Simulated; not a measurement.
Reaction (ligand exchange at a Ti–Se bond): `C[Se][Ti]([Cl])([Cl])[Cl]` + NH₃ → `[NH2][Ti]([Cl])([Cl])[Cl]` + `C[SeH]`

Computed with an electronic-structure code on PBE0-D4/def2-TZVP structures; ΔE is electronic, products minus reactants. CBS: MP2 limit from def2 TZ/QZ plus the TZ coupled-cluster correction, frozen cores. This one scheme is used for every species. Functionals use def2-TZVPP. B3LYP here is the variant with VWN-RPA as its local correlation; programs differ in this. HSE06 is defined as in plane-wave codes. For Se, Ti outer-core shells are correlated without core-valence functions, which leaves a few kJ/mol of doubt a bond. Scalar relativity is left out up to krypton. Each species was taken in one conformer, which may not be the lowest.

```csv
level,ΔE (kJ/mol),difference from CCSD(T)/CBS
LDA (SPW92),33.6,-4.9
PBE-D4,39.5,1.0
revPBE-D4,38.5,0.0
BLYP-D4,36.8,-1.7
r2SCAN-D4,35.8,-2.7
B3LYP-D4,32.5,-6.0
r2SCANh-D4,34.0,-4.5
r2SCAN0-D4,31.3,-7.2
HSE06-D4,34.5,-4.0
BHLYP-D4,27.3,-11.2
CAM-B3LYP-D4,18.7,-19.8
ωB97X-V,17.6,-20.9
ωB97M-V,22.3,-16.2
B2PLYP,40.7,2.2
PBE-QIDH,41.2,2.7
PBE,33.1,-5.4
revPBE,31.0,-7.5
r2SCAN,34.1,-4.4
PBE0,27.8,-10.7
B3LYP,22.0,-16.5
r2SCANh,32.1,-6.4
r2SCAN0,29.0,-9.5
HSE06,28.5,-10.0
BHLYP,15.0,-23.5
CAM-B3LYP,11.9,-26.6
RPA@PBE/def2-TZVPP,35.7,-2.8
HF/def2-SVP,-6.1,-44.6
MP2/def2-SVP,42.3,3.8
CCSD/def2-SVP,14.6,-23.9
CCSD(T)/def2-SVP,28.5,-10.0
HF/def2-TZVPP,-1.1,-39.6
MP2/def2-TZVPP,55.9,17.4
SCS-MP2/def2-TZVPP,43.0,4.5
CCSD/def2-TZVPP,21.6,-16.9
CCSD(T)/def2-TZVPP,35.0,-3.5
HF/def2-QZVPP,-1.3,-39.8
MP2/def2-QZVPP,57.8,19.3
SCS-MP2/def2-QZVPP,44.1,5.6
HF/CBS(def2),-1.4,-39.9
MP2/CBS(def2),59.3,20.8
CCSD(T)/CBS,38.5,0
```

Largest T1 diagnostic among the species: 0.025, so the coupled-cluster value is less sure than usual.

At CCSD(T), def2-SVP lies −10.0 kJ/mol from the extrapolated value and def2-TZVPP −3.5 kJ/mol. From r2SCAN to r2SCAN0 (25 % exact exchange), in def2-TZVPP and without D4, ΔE moves by −5.1 kJ/mol. The D4 term adds +10.5 kJ/mol with B3LYP and +6.0 kJ/mol with PBE0; it sums over pairs of atoms, weighted by their polarisabilities, and B3LYP, whose exchange is more repulsive, gets the larger term.

CCSD(T)/CBS has its own doubt, a few kJ/mol and more with outer-core shells, so smaller differences from it don't rank the levels.

Wall-clock times of runs on species here (4 to 9 atoms): revPBE-D4/def2-TZVPP single point (4 runs), 0.56 to 13 s each on 2 to 4 threads, plus one NVIDIA H100 GPU for one of the runs; CCSD(T)/def2-SVP single point (4 runs), 0.51 to 15 s each on 2 to 4 threads, plus one NVIDIA H100 GPU for one of the runs; B97M-V/def2-TZVPP single point (4 runs), 1.2 to 18 s each on 2 to 4 threads, plus one NVIDIA H100 GPU for one of the runs; PBE0-D4/def2-TZVP vibrational analysis (4 runs), 7.5 s to 3.2 min each on 2 to 4 threads, plus one NVIDIA H100 GPU for one of the runs. The processor was AMD EPYC 7R13 (where recorded). Some hosts and some GPUs were shared, and the program was a development build.
